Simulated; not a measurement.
The numbers below are computed, except where a source is named.
C+, 5 electrons, occupied as [He] 2s2 3p1 (not the ground configuration).

Code: a radial shooting solver on a logarithmic mesh with Libxc functionals. Model: Dirac Kohn-Sham, PBE, spin-unpolarised, spherical densities, finite nucleus; open shells fill j = l - 1/2 first; Fermi nuclear charge, rms radius 2.4702 fm.

Energy parts (eV):
| part | energy |
|---|---|
| total | -1000.900 |
| kinetic | 999.288 |
| electron-nucleus | -2237.466 |
| Hartree | 359.276 |
| exchange-correlation | -121.998 |

Orbitals (lengths in bohr, moments of r in powers of bohr):
\begin{tabular}{lrrrrrr}
orbital & occ. & eigenvalue (eV) & <r^4> & <r^2> & <1/r> & small-component weight \\ \hline
1s1/2 & 2 & -301.0428 & 0.02578 & 0.09885 & 5.653 & 4.25e-04 \\
2s1/2 & 2 & -33.5784 & 8.833 & 2.229 & 1.053 & 5.81e-05 \\
2p1/2 & 0 & -24.9597 & 10.23 & 2.223 & 0.9645 & 4.98e-05 \\
2p3/2 & 0 & -24.9448 & 10.25 & 2.225 & 0.9638 & 4.98e-05 \\
3s1/2 & 0 & -7.9791 & 588.1 & 19.83 & 0.3260 & 1.19e-05 \\
3p1/2 & 1 & -6.2264 & 878.1 & 23.96 & 0.2926 & 1.01e-05 \\
3p3/2 & 0 & -6.2245 & 879.0 & 23.97 & 0.2925 & 1.01e-05 \\
\end{tabular}

The highest occupied level is 3p1/2 at -6.226 eV. The configuration is held as typed, so some empty levels lie below it. The electron density at the nucleus is 132.6 e/bohr^3. Summed over all electrons, <r^2> = 28.61 bohr^2, which gives a Langevin (diamagnetic) susceptibility term of -22.7 x 10^-6 cm^3/mol. The density falls to 0.001 e/bohr^3 at r = 4.57 bohr.

The run behind this needed 0.03 s (wall time) on one thread (processor not recorded).
